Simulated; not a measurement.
# One molecule, several partners

CO beside different partners, each pair relaxed from a docking trial to one local arrangement, named by its closest contact against the van der Waals radii; a more strongly bound one may exist. Pairs that react, share a proton or have a doubtful reference are left out. Counterpoise interaction energies from the frozen fragments; negative means bound. Gas-phase electronic energies, without zero-point energy, by CCSD(T) at an estimated basis limit (MP2 extrapolated from triple and quadruple zeta, plus CCSD(T) − MP2 in triple zeta); the program, def2-TZVPPD and QZVPPD, frozen cores, on PBE0-D4/def2-TZVP structures. Extrapolation: Hartree–Fock as exp(−7.88 √X), correlation as X^−2.97.

```
                    partner  closest contact, atom of CO first (Å)  interaction energy (kcal/mol)
Si₂H₆ (SMILES [SiH3][SiH3])                            O···Si 3.62                          -0.71
                       SiH₄                            O···Si 3.54                          -0.55
                        H₂O                             C···H 2.31                              ?
        CH₂O₂ (SMILES OC=O)                             C···H 2.16                          -2.93
                         HF                             C···H 2.00                          -3.58
        BF₃ (SMILES FB(F)F)                             O···B 2.86                          -1.44
```

(1) What is the interaction energy with H₂O? (Judge from chemistry; the value comes from the calculation.)

(2) Which of these pairs would not bind at these structures without electron correlation? (Judge from chemistry; the calculation decides.)

T1 diagnostic: at most 0.019.

For scale, one of the runs: CCSD(T)/def2-TZVPPD, 275 basis functions, launched by `dft run in.yaml --threads 4 --pin off --events-out ev --progress --plain --max-ram 9574MiB`. Time: 2.1 min of wall clock on 4 CPU threads of an Arm Neoverse V2; the host was shared. Peak host memory: 7 GiB.

Answers

(1) By the calculation: -1.76 kcal/mol. It counts from the two fragments frozen as in the pair.

(2) By the calculation: Si₂H₆ (SMILES [SiH3][SiH3]), SiH₄: the Hartree–Fock interaction is repulsive at this distance, so correlation does the binding there; at its own, longer distance Hartree–Fock may still bind a polar pair.
